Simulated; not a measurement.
A structure relaxed at PBE-D4/def2-SVP, charge 0, singlet:

```xyz
31

C     1.533    1.584    0.926
C     2.747    2.253    0.360
C     0.167    1.964    0.721
C    -0.667    1.103    1.484
C     0.175    0.174    2.171
C     1.521    0.480    1.833
C    -1.959   -0.869   -0.641
C    -3.041    0.162   -0.756
C    -1.160   -1.347   -1.726
C    -0.267   -2.332   -1.239
C    -0.507   -2.490    0.162
C    -1.563   -1.610    0.517
S     0.520    1.177   -2.030
S     2.503   -1.299   -0.159
Ti    0.331   -0.290   -0.131
H     3.563    1.521    0.204
H     3.114    3.038    1.056
H     2.524    2.727   -0.614
H    -0.176    2.781    0.075
H    -1.759    1.158    1.542
H    -0.146   -0.619    2.855
H     2.407   -0.049    2.200
H    -3.433    0.464    0.235
H    -3.898   -0.232   -1.342
H    -2.668    1.066   -1.279
H    -1.244   -1.000   -2.761
H     0.464   -2.886   -1.838
H     0.040   -3.158    0.838
H    -2.000   -1.499    1.517
H     0.517    0.278   -3.054
H     2.364   -2.250   -1.125
```

Task: Give its formula, name or SMILES.

Result: Ti(C5H4Me)2(SH)2 (C₁₂H₁₆S₂Ti).

Task: Summarise the bond lengths by kind (pairs closer than 1.2 times the sum of covalent radii, bridged metal pairs left out).

Result: 12 × C–C 1.42 to 1.50 Å; 10 × C–Ti 2.35 to 2.46 Å; 2 × S–Ti 2.39 to 2.41 Å; 14 × C–H 1.09 to 1.11 Å; 2 × H–S 1.36 Å. The metal has 12 neighbours: C 2.46 Å, C 2.42 Å, C 2.35 Å, C 2.35 Å, C 2.42 Å, C 2.42 Å, C 2.43 Å, C 2.40 Å, C 2.37 Å, C 2.40 Å, S 2.41 Å, S 2.39 Å.

The PBE-D4/def2-SVP relaxation behind this (31 atoms in its input) took 61 s of wall time on one NVIDIA H100 GPU, with 2 threads of AMD EPYC 7R13. The command was `dft run in.yaml --threads 2 --pin off --events-out ev --progress --plain --max-ram 22528MiB --backend cuda --devices 0, --max-vram 18GiB`. The host and GPU were shared, so the time is rough. The program was a development build.
